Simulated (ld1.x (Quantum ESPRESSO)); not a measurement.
# Configuration tests for Ac (Z = 89) (TM)

actinium (Ac), norm-conserving Troullier–Martins (Kleinman–Bylander form), made with ld1.x (Quantum ESPRESSO) 7.5 (PW91, scalar-relativistic). Core [Xe] 4f14 5d10, reference 6s2 6p6 6d1 7s2 7p0. Waves: 6s (bound): rc 2.25 bohr; 6p (bound): rc 2.25 bohr; 5f channel at -0.15 Ry: rc 2.35 bohr; 6d (bound): rc 2.70 bohr. Local part: the d channel. Core correction: Bessel-smoothed model core inside 2.30 bohr.

Occupied shells without a wave of their own: 7s. They enter only through the test configuration that unscreens the potential, and ld1.x also counts them in the model core charge.

Energies are relative to the spin-unpolarised reference configuration 6s2 6p6 6d1 7s2 7p0; without spin polarisation the order of configurations can differ from experiment.

ld1.x takes every shell without a wave as core, so the model core holds the 7s electrons as well and exchange and correlation see them twice. This cancels in the reference configuration, but the file is broken for other ones, and its errors say nothing about a proper core correction.

| valence configuration | charge | ΔE all-electron (eV) | error AE − PS (meV) |
| --- | --- | --- | --- |
| 6s2 6p6 6d1 7s1 7p0 | +1 | 6.303 | -602 |
| 6s2 6p6 6d1 7s0 7p0 | +2 | 17.582 | -1794 |
| 6s2 6p6 6d0 7s0 7p0 | +3 | 34.733 | -2576 |
| 6s2 6p6 6d0 7s2 7p0 | +1 | 5.167 | -59 |
| 6s1 6p6 6d1 7s2 7p0 | +1 | 45.558 | +43 |
| 6s2 6p6 6d2 7s0 7p0 | +1 | 7.600 | -1124 |
| 6s2 6p6 6d2 7s1 7p0 | 0 | 1.749 | -358 |

Levels in the configuration 6s2 6p6 6d2 7s1 7p0:

```
level  all-electron (eV)  pseudo (eV)
   6s            -39.830      -40.171
   6p            -19.433      -19.679
   6d             -1.875       -2.009
   7s             -3.679       -4.159
```

ld1.x printed “convergence not achieved” for 6 of the counted tests; their residual had stalled under 1e-8, short of the target of 1e-14.

The potential misses its own reference levels by up to 0.4 eV.

Time and hardware: the run behind this took 4.1 s of wall time on one thread (processor not recorded).
